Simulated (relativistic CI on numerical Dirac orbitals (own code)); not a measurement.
## One change at a time: Rg IX

Base calculation: Dirac-Coulomb-Breit CI, separate exchange-only KLI orbitals for each configuration, model QED (radiative potential, 1s self-energy scaled to tabulated hydrogen-like ionisation energies up to Z = 110 and extrapolated), unscaled Slater integrals.

CI space (outside the closed core [Xe] 4f14 5d10 5f14 6s2): 6p6 6d3, 6p6 6d2 7s, 6p6 6d2 6f, 6p6 6d2 7p, 6p6 6d 7s 7p, 6p5 6d4, 6p6 6d 6f 7s, 6p6 6d2 6g, 6p6 6d2 7d, 6p6 6d2 8s, 6p6 6d 7s2, 6p6 6f 7s2, 6p6 7s2 7p, 6p6 6g 7s2, 6p6 7s2 7d, 6p6 6d 6f2, 6p6 6f2 7s, 6p6 6f3, 6p6 6f2 7p, 6p6 6f2 6g, 6p6 6f2 7d, 6p6 6d 7p2, 6p6 7s 7p2, 6p6 6f 7p2, 6p6 7p3, 6p6 6g 7p2, 6p6 7p2 7d, 6p6 6d 5g 7s, 6p6 5g 7s2, 6p6 5g 6f 7s, 6p6 5g 7s 7p, 6p6 5g 6g 7s, 6p6 5g 7s 7d, 6p6 6d 6f 7p, 6p6 6f 7s 7p, 6p6 6f 6g 7p, 6p6 6f 7p 7d. Double excitations out of closed p, d and f shells are left out; levels of such configurations are missing from the list, as are those of other unlisted configurations, and high levels can miss mixing partners. These lack a partner that the ground configuration has and come out too high: 6p6 6d2 8s.

Variants: (1) non-relativistic limit. Shifts of the energy above 6p6 6d3 4F_3/2, in cm⁻¹, for the lowest level and the first level of each name with at least 55 % of one term (blank where a level changes its place among those of its configuration and J or its character, or is not in the variant):

| Level | Base | Δ(1) |
| --- | --- | --- |
| 6p6 6d3 4F_3/2 | 0 | 0 |
| 6p6 6d3 4F_5/2 | 24392 | -24392 |
| 6p6 6d3 4P_1/2 | 35371 | -21681 |
| 6p6 6d3 4P_5/2 | 54542 | -40852 |
| 6p6 6d3 2H_11/2 | 73034 | -52036 |
| 6p6 6d3 2D_5/2 | 74500 | -52372 |
| 6p6 6d3 2F_7/2 | 80949 | -46619 |
| 6p6 6d2 7s 4P_1/2 | 134742 | +133537 |
| 6p6 6d2 7s 4F_7/2 | 141675 | +112986 |
| 6p6 6d2 7s 4P_3/2 | 152681 | +115598 |
| 6p6 6d2 7s 4F_9/2 | 154667 | +99994 |
| 6p6 6d2 7s 2G_7/2 | 164306 |  |
| 6p6 6d2 7s 2P_1/2 | 171073 | +105711 |
| 6p6 6d2 7s 2G_9/2 | 181914 | +94665 |
| 6p6 6d2 7s 2F_7/2 | 192247 |  |
| 6p6 6d2 7s 2P_3/2 | 200126 | +76658 |
| 6p6 6d2 7s 2S_1/2 | 216071 | +88340 |
| 6p6 6d2 7p 4G°_7/2 | 244419 | +86784 |
| 6p6 6d 7s2 2D_3/2 | 248653 |  |
| 6p6 6d 7s2 2D_5/2 | 282049 |  |
| 6p6 6d2 7p 2P°_1/2 | 315503 |  |
| 6p6 6d 7s 7p 4F°_3/2 | 327756 |  |

At this charge configurations can still be misplaced by up to about 7 % of their energy. Terms inside the open d or f shell come out 10 to 20 % too wide with unscaled integrals. Levels and lines within the n = 5 or 6 shells can be off by up to 10 % or somewhat more, and those that change n by about 2 %, since core polarisation is missing.

Ionisation energy from the two ground configurations alone: base 115.143 eV.

LS names give the leading component of a level, which can be under half, so a name can repeat, a term be missing and a line seem to break the LS rules.

Of two timed runs behind this, the shorter took 3.6 s of wall time and the longer 4.4 s, on one thread of Intel Xeon 6975P-C (Granite Rapids). The hosts were shared with other jobs, which can slow a run.
